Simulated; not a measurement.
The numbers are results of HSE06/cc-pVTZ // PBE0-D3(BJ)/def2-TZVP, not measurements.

Input:
```yaml
crystal:
  periodic: [false, false, false]
  atoms:
    - { symbol: Si, position_ang: [2.114022, -0.306795, -0.518224] }
    - { symbol: Si, position_ang: [0.138339, -0.493949, 0.683603] }
    - { symbol: C, position_ang: [-1.47398, -0.435444, -0.339345] }
    - { symbol: Si, position_ang: [-1.379286, 1.171332, 0.650049] }
    - { symbol: H, position_ang: [1.891138, 0.691369, -1.598629] }
    - { symbol: H, position_ang: [2.512828, -1.599643, -1.138993] }
    - { symbol: H, position_ang: [3.221665, 0.161921, 0.35575] }
    - { symbol: H, position_ang: [0.119601, -1.466279, 1.805894] }
    - { symbol: H, position_ang: [-2.249381, -1.144212, -0.057118] }
    - { symbol: H, position_ang: [-1.372514, -0.367226, -1.419893] }
    - { symbol: H, position_ang: [-1.147338, 2.411126, -0.127074] }
    - { symbol: H, position_ang: [-2.380893, 1.336793, 1.728966] }
basis:
  gaussian: { orbitals: cc-pVTZ }
hamiltonian:
  xc: hse06
```

Output:

```
Functional definition: HSE06
1505 factors; their error is unknown
135 factors; integrals over basis functions are off by at most 7.1e-7 eV
mean field evaluation 1: about -24781.3905 eV, gradient 5.4e1 eV
mean field evaluation 2: about -24768.6541 eV, gradient 7.8e1 eV
mean field evaluation 4: about -24788.3646 eV, gradient 3.0e0 eV
mean field evaluation 8: about -24788.3983 eV, gradient 4.8e-2 eV
mean field evaluation 16: about -24788.4895 eV, gradient 2.7e-5 eV
mean field -24788.48952874 eV, -910.9601879396 hartree, gradient 2.7e-5 eV, S^2 0.000000; 0 other end points of the search recorded, 0 dependent functions left out
reference -24788.48957873 eV, -910.9601897766 hartree; 28, 28 occupied and 216, 216 virtual orbitals, 1505 factors
Total energy: -24788.48957873 eV, -910.9601897766 hartree
```
